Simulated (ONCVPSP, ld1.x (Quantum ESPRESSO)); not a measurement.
Pseudopotentials across the periodic table

Generated with ld1.x 7.5 (TM, RRKJ, ultrasoft, PAW), atompaw 4.2 or ONCVPSP 4.0.1. The cutoff is in Ry: for ld1.x and atompaw files where the sum of valence levels is converged to 10 mRy in a Bessel basis, for ONCV files where the hardest occupied wave has 1 mHa per electron of residual kinetic energy. The error is the largest all-electron minus pseudo excitation energy over each file’s own test configurations (ionisations up to +4, promotions, holes and added fractions of an electron), all of which were solved. The labels leave out finer settings (local radius, basis sizes, second energies), which also bear on the numbers. Spin-polarised tests are not counted. The rows are a selection from randomly drawn settings: files with unsolved tests, undetermined cutoffs or missed reference levels are left out.

A true bound ghost makes a file unfit for plane-wave use even where its test errors are small: the radial tests pick states by their node count and pass the ghost by.

| element | potential | cutoff (Ry) | largest error (meV) | bound ghosts |
| --- | --- | --- | --- | --- |
| Be | TM, PBE, scalar-relativistic, rc 1.75/4.20/4.05 (spd), local d, core correction yes, reference 2s1 2p1 | 8 | +86 | none |
| V | ONCV, PBEsol, scalar-relativistic, rc 1.85/1.65/1.65 (spd), local smoothed, core correction no, reference 3s2 3p6 3d3 4s1 4p1, qcut 6.1/7.9/9.8, projectors 3/3/3 | 74 | -0.4 | none |
| V | TM semilocal, LDA (PZ), non-relativistic, rc 2.50/2.55/1.60 (spd), local p, core correction yes, reference 3d3 4s1.75 4p0 | 80 | -339 | none |
| Se | ONCV, PW91, scalar-relativistic, rc 0.95/1.00/0.75 (spd), local smoothed, core correction yes, reference 3s2 3p6 3d10 4s1.75 4p4.25, qcut 10.1/14.7/16.7, projectors 2/2/2 | 266 | -161 | none |
| Br | ONCV, PBE, scalar-relativistic, rc 0.85/0.85/0.75 (spd), local smoothed, core correction yes, reference 3s2 3p6 3d10 4s2 4p5, qcut 17.1/17.2/22.4, projectors 2/2/2 | 379 | +46 | none |
| Dy | ONCV, PBE, scalar-relativistic, rc 2.30/2.10/3.15 (spd), local smoothed, core correction yes, reference 5s2 5p6 5d1 6s1.75, qcut 6/6.5/3.9, projectors 2/2/2 | 23 | +8.5 | none |
| Ra | ONCV, LDA (Perdew-Zunger), scalar-relativistic, rc 2.85/3.10/2.85 (spd), local d, core correction yes, reference 6s2 6p6 7s2, qcut 3.2/5.6/3.9, projectors 2/2/0 | 15 | -7.6 | none |
| Lr | ONCV, PBE, fully relativistic, rc 2.05/2.65/2.80/1.35 (spdf), local smoothed, core correction yes, reference 5f14 6s2 6p6 7s1.75 7p1.25, qcut 6.2/4.5/3.8/14, projectors 2/2/1/3 | 146 | -0.3 | s, p3/2, p1/2 |

Question: Fill in the row for Po: ONCV, PBE, scalar-relativistic, rc 1.75/1.75 (sp), local p, core correction no, reference 6s1.5 6p4.5, qcut 3/4.4, projectors 2/0.

Answer: cutoff 101 Ry, largest error -13 meV, bound ghosts: none.

Question: Fill in the row for C: ONCV, PBE, scalar-relativistic, rc 0.90/2.15 (sp), local smoothed, core correction yes, reference 2s2 2p2, qcut 7.1/6.4, projectors 2/3.

Answer: cutoff 40 Ry, largest error +800 meV, bound ghosts: none.

Time and hardware: 10 timed runs behind this took 1.8 to 14 s of wall time each (median 5.2 s), on one thread (processor not recorded).
